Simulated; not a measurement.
Born–Oppenheimer molecular dynamics of BBrH4O (7 atoms, charge 0, multiplicity 1). It starts at the highest image of a converged band, a first-order saddle point between two minima.

The calculation used an electronic-structure code, RKS PBE0-D4/def2-SVP.

```
ensemble                      : NVE (velocity Verlet)
time step                     : 0.5 fs
steps asked                   : 200
starting velocities drawn for : 300 K
seed                          : 10922
```

Frames 2.5 fs apart, positions in Å, forces in eV/Å.

Velocities at 20 fs (Å/ps):

```
B 2.11 5.36 -0.99
O 0.73 2.68 0.31
H -12.18 -6.65 4.70
H 6.54 -17.66 -3.47
H -14.65 -1.85 1.77
Br -0.07 -0.40 -0.14
H -8.21 -42.42 13.74
```

```xyz
7
Properties=species:S:1:pos:R:3:forces:R:3 time_fs=20 energy_less_start_eV=0.019 T=272
B 0.028 0.078 0.183 -0.30 0.54 -1.25
O -0.100 -0.150 1.657 1.53 1.52 0.52
H -0.976 -0.199 1.983 -1.96 -0.76 0.31
H 1.156 -0.115 -0.197 -0.27 -0.10 0.01
H -1.005 -0.203 -0.418 0.53 0.21 0.11
Br 0.118 2.449 0.521 -0.23 -1.09 -0.05
H -0.030 0.938 1.706 0.70 -0.32 0.34
7
Properties=species:S:1:pos:R:3:forces:R:3 time_fs=22.5 energy_less_start_eV=-0.024 T=339
B 0.032 0.093 0.176 -0.31 0.73 -1.66
O -0.098 -0.142 1.659 -1.72 -0.96 1.56
H -1.036 -0.236 1.993 1.13 -0.41 -0.79
H 1.161 -0.160 -0.205 -0.50 0.02 0.09
H -1.021 -0.201 -0.408 0.77 0.25 0.20
Br 0.118 2.447 0.521 -0.17 -1.23 -0.29
H -0.028 0.837 1.756 0.80 1.61 0.89
7
Properties=species:S:1:pos:R:3:forces:R:3 time_fs=25 energy_less_start_eV=-0.199 T=608
B 0.035 0.112 0.161 0.05 1.07 -0.60
O -0.100 -0.136 1.667 -1.66 -1.10 1.10
H -1.045 -0.298 1.963 1.37 0.06 -0.66
H 1.139 -0.205 -0.208 -0.19 0.10 -0.03
H -0.996 -0.184 -0.389 0.10 0.11 -0.18
Br 0.118 2.445 0.520 -0.10 -1.36 -0.34
H 0.020 0.820 1.855 0.43 1.12 0.71
7
Properties=species:S:1:pos:R:3:forces:R:3 time_fs=27.5 energy_less_start_eV=-0.225 T=650
B 0.038 0.137 0.143 0.45 1.39 0.79
O -0.107 -0.134 1.679 2.19 1.79 0.29
H -0.990 -0.360 1.900 -1.68 -0.21 0.49
H 1.106 -0.245 -0.213 0.29 0.14 -0.20
H -0.966 -0.161 -0.381 -0.73 -0.07 -0.56
Br 0.117 2.442 0.519 -0.01 -1.47 -0.28
H 0.090 0.859 1.991 -0.51 -1.58 -0.53
7
Properties=species:S:1:pos:R:3:forces:R:3 time_fs=30 energy_less_start_eV=-0.243 T=677
B 0.043 0.170 0.128 0.15 1.41 0.98
O -0.109 -0.126 1.693 1.11 1.22 0.30
H -1.008 -0.428 1.858 -0.24 0.42 0.43
H 1.089 -0.275 -0.230 0.33 0.23 -0.17
H -0.973 -0.141 -0.402 -0.41 0.05 -0.26
Br 0.117 2.437 0.518 0.06 -1.52 -0.39
H 0.132 0.816 2.100 -1.00 -1.81 -0.89
7
Properties=species:S:1:pos:R:3:forces:R:3 time_fs=32.5 energy_less_start_eV=-0.263 T=708
B 0.049 0.210 0.119 -0.27 1.19 0.46
O -0.106 -0.115 1.706 -1.78 -3.05 -1.38
H -1.041 -0.472 1.843 1.79 1.19 0.24
H 1.089 -0.291 -0.256 -0.07 0.45 0.05
H -1.003 -0.117 -0.437 0.44 0.28 0.34
Br 0.116 2.432 0.517 0.09 -1.51 -0.58
H 0.120 0.683 2.167 -0.20 1.45 0.86
7
Properties=species:S:1:pos:R:3:forces:R:3 time_fs=35 energy_less_start_eV=-0.356 T=849
B 0.054 0.257 0.112 -0.29 1.01 0.34
O -0.108 -0.113 1.715 0.42 -1.93 -1.68
H -0.990 -0.455 1.844 -0.66 0.03 0.47
H 1.086 -0.281 -0.279 -0.28 0.60 0.22
H -1.009 -0.076 -0.454 0.66 0.34 0.56
Br 0.116 2.425 0.515 0.11 -1.41 -0.61
H 0.094 0.620 2.277 0.04 1.36 0.71
7
Properties=species:S:1:pos:R:3:forces:R:3 time_fs=37.5 energy_less_start_eV=-0.355 T=851
B 0.057 0.310 0.108 -0.07 1.06 0.77
O -0.109 -0.118 1.719 2.09 1.54 1.10
H -0.975 -0.434 1.872 -1.84 -0.62 0.36
H 1.068 -0.236 -0.291 -0.02 0.49 0.19
H -0.981 -0.017 -0.440 0.07 0.15 0.27
Br 0.116 2.417 0.513 0.14 -1.13 -0.55
H 0.068 0.627 2.416 -0.36 -1.48 -2.13
7
Properties=species:S:1:pos:R:3:forces:R:3 time_fs=40 energy_less_start_eV=-0.452 T=999
B 0.060 0.369 0.108 0.18 1.17 1.25
O -0.104 -0.119 1.726 -1.89 -0.55 1.38
H -1.042 -0.440 1.916 1.67 0.44 -0.61
H 1.051 -0.163 -0.291 0.44 0.18 0.05
H -0.949 0.050 -0.410 -0.76 -0.16 -0.20
Br 0.115 2.408 0.510 0.15 -0.66 -0.47
H 0.025 0.564 2.445 0.21 -0.44 -1.40
7
Properties=species:S:1:pos:R:3:forces:R:3 time_fs=42.5 energy_less_start_eV=-0.442 T=987
B 0.064 0.434 0.114 -0.12 0.54 1.01
O -0.105 -0.122 1.737 -2.05 -3.26 -1.88
H -1.032 -0.428 1.928 1.06 0.05 -0.72
H 1.058 -0.079 -0.288 0.47 0.01 0.01
H -0.958 0.110 -0.390 -0.57 -0.20 -0.19
Br 0.115 2.399 0.507 0.16 0.08 -0.28
H -0.003 0.490 2.409 1.04 2.77 2.06
7
Properties=species:S:1:pos:R:3:forces:R:3 time_fs=45 energy_less_start_eV=-0.513 T=1093
B 0.067 0.501 0.126 -0.59 -1.00 0.23
O -0.112 -0.135 1.743 2.37 1.02 0.29
H -0.977 -0.417 1.902 -2.55 -1.01 0.07
H 1.090 0.008 -0.284 -0.02 0.06 0.11
H -0.997 0.158 -0.381 0.34 -0.03 0.13
Br 0.115 2.390 0.504 0.16 1.22 0.05
H 0.022 0.539 2.452 0.29 -0.26 -0.88
7
Properties=species:S:1:pos:R:3:forces:R:3 time_fs=47.5 energy_less_start_eV=-0.366 T=867
B 0.066 0.563 0.139 -0.62 -2.71 -0.35
O -0.113 -0.146 1.750 0.28 1.43 1.43
H -1.031 -0.452 1.874 0.40 0.27 -0.04
H 1.122 0.097 -0.274 -0.43 0.01 0.17
H -1.019 0.204 -0.364 0.75 0.02 0.20
Br 0.116 2.382 0.501 0.14 2.73 0.46
H 0.065 0.587 2.458 -0.53 -1.75 -1.86
```

Of the whole run (100 fs, mean temperature of the second half 574 K): The conserved energy stayed within 0.4 meV per atom of its start (net change -0.15 meV per atom), so the integration is sound. The kinetic energy rose, since the run started high on the potential surface and went downhill. A run of 0.1 ps of so small a system gives no equilibrium averages. The orbitals stay closed-shell, which can raise the energy where a bond breaks towards radicals; this wasn't checked here.

Time of the run: 4.8 min on 2 threads of Arm Neoverse V1, with other jobs on the host, peak memory 0.16 GiB.
